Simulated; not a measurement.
Rf8+, 96 electrons, occupied as [Rn] 5f10.

All-electron calculation, non-relativistic Kohn-Sham, PBE, spin-polarised, spherical densities, point nucleus; open shells are filled with parallel spins first (spin-orbit coupling, left out, can overturn this in heavy ions); relativity is left out, which matters for an element this heavy. Program: a radial shooting solver on a logarithmic mesh with Libxc functionals.

Energy parts (eV):
part                       energy
total                  -933978.19
kinetic                 933819.74
electron-nucleus      -2203807.46
Hartree                 350370.63
exchange-correlation    -14361.11

Orbitals (lengths in bohr, moments of r in powers of bohr; <r^-3> diverges for s and p1/2; r(90%) holds 90 % of the orbital's charge):
| orbital | occ. | eigenvalue (eV) | r(90%) | <r^-3> |
|---|---|---|---|---|
| 1s down | 1 | -129717.9 | 0.0258 | - |
| 1s up | 1 | -129717.9 | 0.0258 | - |
| 2s up | 1 | -23171.62 | 0.0926 | - |
| 2s down | 1 | -23171.51 | 0.0926 | - |
| 2p up | 3 | -22515.30 | 0.0821 | 41260 |
| 2p down | 3 | -22515.24 | 0.0821 | 41260 |
| 3s up | 1 | -6175.092 | 0.217 | - |
| 3s down | 1 | -6173.924 | 0.217 | - |
| 3p up | 3 | -5845.183 | 0.209 | 9592 |
| 3p down | 3 | -5844.104 | 0.209 | 9593 |
| 3d up | 5 | -5228.562 | 0.187 | 1770 |
| 3d down | 5 | -5227.756 | 0.187 | 1770 |
| 4s up | 1 | -1753.731 | 0.442 | - |
| 4s down | 1 | -1753.284 | 0.442 | - |
| 4p up | 3 | -1594.733 | 0.443 | 2633 |
| 4p down | 3 | -1594.260 | 0.443 | 2633 |
| 4d up | 5 | -1296.538 | 0.442 | 453.9 |
| 4d down | 5 | -1295.981 | 0.442 | 453.8 |
| 4f up | 7 | -878.4355 | 0.428 | 125.0 |
| 4f down | 7 | -877.5584 | 0.427 | 125.0 |
| 5s up | 1 | -491.9274 | 0.868 | - |
| 5s down | 1 | -488.6833 | 0.867 | - |
| 5p up | 3 | -424.9808 | 0.900 | 706.3 |
| 5p down | 3 | -421.6945 | 0.899 | 708.0 |
| 5d up | 5 | -304.6095 | 0.980 | 107.1 |
| 5d down | 5 | -301.2771 | 0.980 | 107.3 |
| 6s up | 1 | -157.1239 | 1.77 | - |
| 6s down | 1 | -155.6344 | 1.78 | - |
| 5f up | 7 | -155.2083 | 1.21 | 20.89 |
| 5f down | 3 | -152.0385 | 1.22 | 20.79 |
| 6p up | 3 | -134.4996 | 1.90 | 152.1 |
| 6p down | 3 | -133.2699 | 1.91 | 148.6 |

The highest occupied level is 6p down at -133.27 eV. The electron density at the nucleus is 8.153e+05 e/bohr^3. The density falls to 0.001 e/bohr^3 at r = 2.78 bohr. Summed over all electrons, <r^2> = 35.86 bohr^2, which gives a Langevin (diamagnetic) susceptibility term of -28.4 x 10^-6 cm^3/mol.

The run behind this took 0.23 s of wall time on one thread (processor not recorded).
